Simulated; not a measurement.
Two isomers of CH7BSi2: A = `C[SiH]1B[SiH2]1`, B = `CB1[SiH2][SiH2]1`.

Isolated molecules relaxed with PBE0-D4/def2-TZVP; ΔE leaves out vibrations. CBS: MP2 limit from def2 TZ/QZ plus the TZ coupled-cluster correction, frozen cores. Functionals use def2-TZVPP.

A:

```xyz
11

C    -0.0294   -0.0672    1.7523
Si   -0.7506    0.6447    0.1833
B    -0.9734   -0.1678   -1.4973
Si    0.8432   -0.6082   -1.5773
H     0.7782    0.5567    2.1412
H    -0.8195   -0.0914    2.5097
H     0.3384   -1.0828    1.6087
H    -1.2142    2.0364    0.4574
H    -1.5506    0.3485   -2.4027
H     1.6209   -1.1641   -0.4405
H     1.7570   -0.4048   -2.7349
```

B:

Z-matrix (Å, degrees):
```
C
B 1 1.566
H 1 1.092 2 114.1
H 1 1.099 2 106.3 3 -116.7
H 1 1.092 2 114.1 3 126.5
Si 2 1.907 1 130.2 3 -2.9
Si 2 1.907 1 130.2 3 -123.7
H 6 1.482 2 124.3 1 165.7
H 6 1.489 2 125.0 1 -11.1
H 7 1.489 2 124.9 1 11.2
H 7 1.482 2 124.3 1 -165.8
```

(1) Which is lower in electronic energy at CCSD(T)/CBS, and by how much? (Best estimate.)

(2) Give E(B) − E(A) in kJ/mol with LDA (SPW92), B2PLYP, r2SCAN-D4, CCSD(T)/def2-TZVPP, MP2/def2-TZVPP, HF/def2-TZVPP, PBE0-D4. (Estimate.)

(3) Does the order hold for the free energy at 298.15 K (harmonic terms from PBE0-D4)? (Estimate.)

Largest T1 diagnostic: 0.015.

Results:

(1) The program gave: A, by 8.8 kJ/mol.

(2) The program gave: LDA (SPW92) 3.3, B2PLYP 8.7, r2SCAN-D4 6.4, CCSD(T)/def2-TZVPP 8.4, MP2/def2-TZVPP 11.5, HF/def2-TZVPP 5.8, PBE0-D4 4.9. None reverses the order clearly.

(3) The program gave: Yes: G(B) − G(A) = +6.9 kJ/mol.

At CCSD(T), def2-SVP lies −9.6 kJ/mol from the extrapolated value and def2-TZVPP −0.3 kJ/mol. Leaving LDA and LC-ωPBE aside and taking each functional with its dispersion term where it has one, the values, not all of them listed here, spread over 5.2 kJ/mol, from B97M-V to ωB97M-V.

Wall-clock times of runs on species here (11 atoms): CCSD(T)/def2-SVP single point (2 runs), 4.1 to 4.6 s each; PBE0-D4/def2-TZVPP single point (2 runs), 4.4 to 6.5 s each; r2SCAN-D4/def2-TZVPP single point (2 runs), 7.5 to 8 s each; wB97M-V/def2-TZVPP single point (2 runs), 19 to 22 s each; PBE0-D4/def2-TZVP relaxation (2 runs), 33 to 47 s each; CCSD(T)/def2-TZVPP single point (2 runs), 7.2 to 9.5 min each. They ran on 2 to 4 threads of Arm Neoverse V1 (where recorded). Some hosts were shared, so the times are rough. The program was a development build.
